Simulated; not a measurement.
Removal energies from the oganesson ion Og12+, [Rn] 5f14 6d6, by Delta-SCF beside the eigenvalue of the level emptied. Method: scalar-relativistic Kohn-Sham, PBE, spin-polarised, spherical densities, finite nucleus; Fermi nuclear charge, rms radius of each element as measured or else 0.836 A^(1/3) + 0.57 fm; computed with a radial shooting solver on a logarithmic mesh with Libxc functionals. Open shells are filled with parallel spins first.

\begin{tabular}{lrrr}
removed from & final configuration & Delta-SCF (eV) & -eigenvalue (eV) \\ \hline
6d & [Rn] 5f14 6d5 & 208.03 & 199.05 \\
6p & [Hg] 5f14 6p5 6d6 & 293.20 & 282.82 \\
5f & [Rn] 5f13 6d6 & 348.91 & 333.76 \\
6s & [Xe] 4f14 5d10 5f14 6s1 6p6 6d6 & 409.60 & 397.55 \\
\end{tabular}

Timing: 5 timed runs behind this took 0.45 to 0.59 s of wall time each (median 0.46 s), on one thread (processor not recorded).
